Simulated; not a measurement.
Reactions of C₃H₅NO, SMILES `N#CCCO`.

Program: an electronic-structure code. Geometries: PBE0-D4/def2-TZVP. ΔE: electronic, gas phase. CCSD(T)/CBS adds triple-zeta CCSD(T) − MP2 to the extrapolated MP2 energy (def2 sets, frozen cores). This one scheme is used for every species. Each species was taken in one conformer, which may not be the lowest.

| reaction | CCSD/CBS(def2) (kcal/mol) |
| --- | --- |
| `N#CCCO` + `C#CN` → `NC#CCO` + `CC#N` | -3.3 |
| `N#CCCO` → `C=C(O)C=N` | 9.0 |
| `N#CCCO` + `BO` → `BOC#N` + `CCO` | 23.5 |
| `N#CCCO` → `NC1=COC1` | 40.2 |
| `N#CCCO` + `OB[SiH3]` → `OCOB[SiH3]` + `CC#N` | 3.5 |
| `N#CCCO` + `BO` → `BOCCO` + `C#N` | 17.2 |
| `N#CCCO` + HCl → `N#CCCl` + CH₃OH | 14.6 |
| `N#CCCO` → `NC1CC1=O` | 36.8 |
| `N#CCCO` + H₂ → `CCO` + `C#N` | -8.1 |

**Question.** Give the CCSD(T)/CBS values in the same order. (An estimate is asked.)

**Answer.** The calculation gave: -3.3, 7.4, 23.5, 39.1, 3.2, 17.1, 14.5, 36.0, -7.3 kcal/mol.

Largest T1 diagnostic: 0.016, for `BOC#N`.

Wall times of runs on species here: PBE0-D4/def2-TZVP vibrational analysis (17 runs), 0.15 s to 2.9 min each. They ran on 2 to 4 threads of various AMD EPYC, Arm Neoverse and Intel Xeon processors (where recorded). Some shared hosts; development build.
